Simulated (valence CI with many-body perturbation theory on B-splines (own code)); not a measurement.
## Cn97+: calculated level list

Method: relativistic CI+MBPT: five valence electrons over a frozen Dirac-Fock core [Ne], a basis of 9 s, 9 p, 8 d, 6 f, 3 g, 1 h functions for each j, with the one-electron correlation potential Σ1, the two-electron term Σ2, the three-electron term Σ3, Breit, model QED; selected CI, second order for the rest (own B-spline code, finite nucleus).

No measured spectrum was set against this ion. As an estimate, large intervals hold to a few tenths of a per cent, small ones and those within an open d or f shell to about a per cent. Among the levels kept, up to 620 cm⁻¹ of a level comes from second order outside the variational space, and about a tenth of that is noise between levels of different J, which matters for small intervals. The start configuration was taken from a lighter ion of the sequence.

Levels 46 to 53 of 53, with energies above the lowest level, (3s^2 3p1/2^2 3p3/2) J=3/2. "Leading %" is the weight of the configuration and term that name the level; weights of strongly mixed levels are sums over their largest components and can fall short. In the jj column 3d3/2^4 stands for four electrons in 3d with j = 3/2. Lifetimes count E1, E2, E3, M1 and M2 decay at the calculated energies, and are blank where another channel may lead or the interval is too uncertain; long ones can be off by a factor of two.

```tsv
No.	Configuration	Term	J	E (eV)	Leading %	Second component	Lifetime	g	Leading jj
46	3s 3p3 3d	2P°	3/2	4320.5	26	10 % 3s 3p3 3d 2D°	32.6 fs	1.334	3s 3p1/2^2 3p3/2 3d5/2 (78 %)
47	3s2 3p 3d2	4G°	5/2	4324.3	12	12 % 3s2 3p 3d2 2D°	56.5 fs	1.048	3s^2 3p1/2 3d3/2 3d5/2 (56 %)
48	3s2 3p 3d2	4D°	3/2	4327.5	43	18 % 3s2 3p 3d2 2D°	126 fs	1.112	3s^2 3p1/2 3d3/2 3d5/2 (96 %)
49	3s2 3p 3d2	2H°	9/2	4331.1	57	30 % 3s2 3p 3d2 2G°	297 fs	0.978	3s^2 3p1/2 3d3/2 3d5/2 (99 %)
50	3s2 3p 3d2	4P°	1/2	4335.1	41	24 % 3s2 3p 3d2 4D°	249 fs	1.596	3s^2 3p1/2 3d3/2 3d5/2 (83 %)
51	3s2 3p 3d2	4D°	5/2	4409.3	13	13 % 3s2 3p 3d2 4F°	3.00 fs	1.125	3s^2 3p1/2 3d3/2 3d5/2 (69 %)
52	3s2 3p 3d2	2F°	7/2	4410.7	41	24 % 3s2 3p 3d2 2G°	3.44 fs	1.088	3s^2 3p1/2 3d3/2 3d5/2 (81 %)
53	3s2 3p 3d2	2P°	3/2	4424.3	23	16 % 3s2 3p 3d2 4D°	3.04 fs	1.287	3s^2 3p1/2 3d3/2 3d5/2 (76 %)
```

The run behind this took 5.3 min of wall time on one thread of Arm Neoverse N1. The host was shared with other jobs.
